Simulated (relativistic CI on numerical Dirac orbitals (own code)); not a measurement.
# One change at a time: Mt⁴⁵⁺

Base calculation: Dirac-Coulomb-Breit CI, KLI orbitals optimised for each configuration, QED by a radiative potential, unscaled Slater integrals.

CI space (outside the closed core [Kr] 4d10): 4f14.5s2.5p2, 4f14.5s.5p3, 4f14.5s2.5p.5d, 4f14.5p4, 4f14.5s2.5d2, 4f14.5s2.5p.5f, 4f14.5s.5p2.5d, 4f14.5s2.5p.5g, 4f14.5s2.5f2, 4f14.5s.5p2.5f, 4f14.5p2.5d2, 4f12.5s2.5p4, 4f14.5s2.5d.5f, 4f14.5s.5p2.5g, 4f14.5p3.5d, 4f14.5s.5p.5d2. Levels of other configurations are missing.

The lowest level and the first level of each name with at least 55 % of one term (blank where a level has no safe partner in the second run):

| Level | Base (eV) | Shift (eV) |
| --- | --- | --- |
| 4f14.5s2.5p2 3P_0 | 0.000 | 0.000 |
| 4f14.5s2.5p2 3P_1 | 219.954 | 0.000 |
| 4f14.5s2.5p2 1D_2 | 223.436 | +0.001 |
| 4f14.5s2.5p.5d 3F°_2 | 379.702 | +0.246 |
| 4f14.5s2.5p2 3P_2 | 446.265 | +0.002 |
| 4f14.5s2.5p2 1S_0 | 454.216 | +0.003 |
| 4f14.5s.5p3 3D°_3 | 548.813 | +0.192 |
| 4f14.5s.5p3 3P°_0 | 553.267 | +0.193 |
| 4f14.5s.5p3 1D°_2 | 561.411 | +0.194 |
| 4f14.5s2.5p.5d 3P°_0 | 614.102 | +0.246 |
| 4f14.5s2.5p.5d 3P°_1 | 614.457 | +0.247 |
| 4f14.5s2.5p.5f 3G_3 | 620.312 | +0.354 |
| 4f14.5s2.5p.5d 3F°_4 | 642.408 | +0.247 |
| 4f14.5s2.5p.5d 3D°_3 | 658.342 | +0.248 |
| 4f14.5s2.5p.5d 1P°_1 | 660.809 | +0.248 |
| 4f14.5p4 3P_2 | 666.803 | +0.349 |
| 4f14.5p4 1S_0 | 673.962 | +0.350 |
| 4f14.5s.5p2.5d 5D_0 | 697.512 | +0.406 |
| 4f14.5s.5p2.5d 3P_0 | 732.977 | +0.409 |
| 4f14.5s.5p2.5d 3G_5 | 743.726 | +0.407 |

At this charge energies of transitions that change n are usually good to better than 1 %, and those within a shell (Δn = 0) to a few per cent.

One thing was changed in a second run, which moved the levels as shown. Which?
A. QED terms removed
B. configuration mixing switched off
C. only the first 3 configurations
D. Breit term removed
E. P86 correlation estimate

E. P86 correlation estimate. A correlation estimate moves all levels of a configuration together before mixing; mixed levels move by a weighted share.

LS names give the leading component of a level, which can be under half, so a name can repeat, a term be missing and a line seem to break the LS rules.

Two timed runs behind this took 2.2 s of wall time each, on one thread (processor not recorded).
